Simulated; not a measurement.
Input (RI-MP2/def2-TZVPPD): A basis named .json is the Basis Set Exchange file of that set.

Input:
```yaml
crystal:
  periodic: [false, false, false]
  atoms:
    - {symbol: Ge, position_ang: [-0.00000000, -0.00000000, -1.50938001]}
    - {symbol: I, position_ang: [0.00000000, 0.00000000, 0.91132378]}
basis:
  gaussian:
    orbitals: def2-TZVPPD.json
    fitting: {mean_field: def2-universal-jkfit, correlation: def2-TZVPPD-RIFIT.json}
total_charge: 1
magnetization: {spin_polarized: false}
correlation: {method: mp2, electrons: outside_noble_gas}
```

End of the output:

```
integrals: 0.05 GiB planned
484 factors; integrals over basis functions are off by at most 5.5e-1 eV
375 factors; integrals over basis functions are off by at most 1.3e2 eV
mean field: 0.32 GiB planned
mean field evaluation 1: about -64537.7724 eV, gradient 2.2e1 eV
mean field evaluation 2: about -64538.9216 eV, gradient 1.9e1 eV
mean field evaluation 4: about -64539.7887 eV, gradient 1.0e0 eV
mean field evaluation 8: about -64539.7968 eV, gradient 2.6e-6 eV
mean field -64539.79682025 eV, -2371.7937864986 hartree, gradient 2.6e-6 eV, S^2 0.000000; 0 other end points of the search recorded, 0 dependent functions left out
23 core orbitals not correlated
reference -64539.79682025 eV, -2371.7937864986 hartree; 5, 5 occupied and 85, 85 virtual orbitals, 375 factors
second order -5.53936656 eV of doubles, -0.00000000 eV of singles
Total energy: -64545.33618681 eV, -2371.9973544651 hartree
```
